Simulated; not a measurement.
Input (B3LYP/def2-TZVPD):

Input:
```yaml
crystal:
  periodic: [false, false, false]
  atoms:
    - {symbol: B, position_ang: [-0.81529244, 0.05062749, 0.12459122]}
    - {symbol: N, position_ang: [0.70866285, -0.07591415, -0.00727392]}
    - {symbol: H, position_ang: [-1.43644041, -0.13852978, -0.96916970]}
    - {symbol: H, position_ang: [-1.31670471, 0.94637580, -0.62650059]}
    - {symbol: H, position_ang: [-1.41064413, -0.19461223, 1.10905927]}
    - {symbol: H, position_ang: [1.02090447, -1.06805327, 0.19048835]}
    - {symbol: H, position_ang: [1.19861233, 0.54212873, 0.69906683]}
    - {symbol: H, position_ang: [1.06009472, 0.19095240, -0.97498284]}
basis:
  gaussian:
    orbitals: def2-TZVPD
hamiltonian:
  xc: {name: B3LYP}
magnetization: {spin_polarized: true, initial_magnetization: 2}
output: {forces: true}
```

End of the output:

```
integrals: 0.03 GiB planned
650 factors; their error is unknown
mean field: 0.44 GiB planned
mean field evaluation 1: about -2254.4908 eV, gradient 3.7e1 eV
mean field evaluation 2: about -2248.3924 eV, gradient 5.2e1 eV
mean field evaluation 4: about -2260.4654 eV, gradient 1.9e0 eV
mean field evaluation 8: about -2260.4862 eV, gradient 4.5e-2 eV
mean field evaluation 16: about -2260.4732 eV, gradient 7.6e-5 eV
mean field -2260.47324549 eV, -83.0708595681 hartree, gradient 7.6e-5 eV, S^2 2.002574; 0 other end points of the search recorded, 0 dependent functions left out
the calculation of the forces begins
reference -2260.47347667 eV, -83.0708680636 hartree; 10, 8 occupied and 118, 120 virtual orbitals, 650 factors
Total energy: -2260.47347667 eV, -83.0708680636 hartree
Atom 0 at    -0.815292     0.050627     0.124591 Å, force    -0.064517     0.004849     0.007192 eV/Å
Atom 1 at     0.708663    -0.075914    -0.007274 Å, force     0.183512    -0.010547    -0.030729 eV/Å
Atom 2 at    -1.436440    -0.138530    -0.969170 Å, force     0.011913     0.008215    -0.007452 eV/Å
Atom 3 at    -1.316705     0.946376    -0.626501 Å, force     0.010488    -0.004692    -0.011529 eV/Å
Atom 4 at    -1.410644    -0.194612     1.109059 Å, force     0.051453    -0.006341     0.002096 eV/Å
Atom 5 at     1.020904    -1.068053     0.190488 Å, force    -0.040190     0.299400    -0.052765 eV/Å
Atom 6 at     1.198612     0.542129     0.699067 Å, force    -0.095434    -0.201163    -0.210868 eV/Å
Atom 7 at     1.060095     0.190952    -0.974983 Å, force    -0.057225    -0.089721     0.304055 eV/Å
Dipole moment:    -0.370064     0.059089    -0.057772 e Å
```
